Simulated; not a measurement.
Reactions of AlBr2Cl (`[Cl][Al]([Br])[Br]`).

Gas-phase electronic energies from the program, PBE0-D4/def2-TZVP geometries. CCSD(T)/CBS is the MP2 limit (def2-TZVPP, def2-QZVPP) plus CCSD(T) − MP2 in def2-TZVPP, frozen cores. DFT in def2-TZVPP. For Br, Ga outer-core shells are correlated without core-valence functions, which leaves a few kJ/mol of doubt a bond. Scalar relativity is left out up to krypton. One conformer a species, not always the lowest.

```csv
reaction,CCSD(T)/CBS(def2) (kJ/mol)
`[Cl][Al]([Br])[Br]` + `OC(F)Cl` → `[F][Al]([Cl])[Br]` + `OC(Cl)Br`,-12
`[Cl][Al]([Br])[Br]` + `CCC(C)=O` → `C[CH2][Al]([Cl])[Br]` + `CC(=O)Br`,157
`[Cl][Al]([Br])[Br]` + `N[Si](N)(N)O` → `[OH][Al]([Br])[Br]` + `N[Si](N)(N)Cl`,27
`[Cl][Al]([Br])[Br]` + `CCN` → `[NH2][Al]([Br])[Br]` + `CCCl`,40
`[Cl][Al]([Br])[Br]` + `[NH2][Ga]([NH2])[SH]` → `[SH][Al]([Cl])[Br]` + `[NH2][Ga]([NH2])[Br]`,?
`[Cl][Al]([Br])[Br]` + `O[SiH](F)[SiH2]Cl` → `[Cl][Al]([Cl])[Br]` + `O[SiH](F)[SiH2]Br`,?
```

Problem. Fill in the missing values. (An estimate is asked.)

Solution. The program gave: `[Cl][Al]([Br])[Br]` + `[NH2][Ga]([NH2])[SH]` → `[SH][Al]([Cl])[Br]` + `[NH2][Ga]([NH2])[Br]`: -3.1 kJ/mol; `[Cl][Al]([Br])[Br]` + `O[SiH](F)[SiH2]Cl` → `[Cl][Al]([Cl])[Br]` + `O[SiH](F)[SiH2]Br`: -2.1 kJ/mol.

Largest T1 diagnostic: 0.013, for `CC(=O)Br`.

Wall-clock times of runs on species here (4 to 13 atoms): PBE0-D4/def2-TZVPP single point (19 runs), 1.2 to 13 s each; PBE0-D4/def2-TZVP vibrational analysis (19 runs), 45 s to 5.9 min each. They ran on 2 to 4 threads of various AMD EPYC, Arm Neoverse and Intel Xeon processors (where recorded). Some hosts were shared with other jobs. The program was a development build.
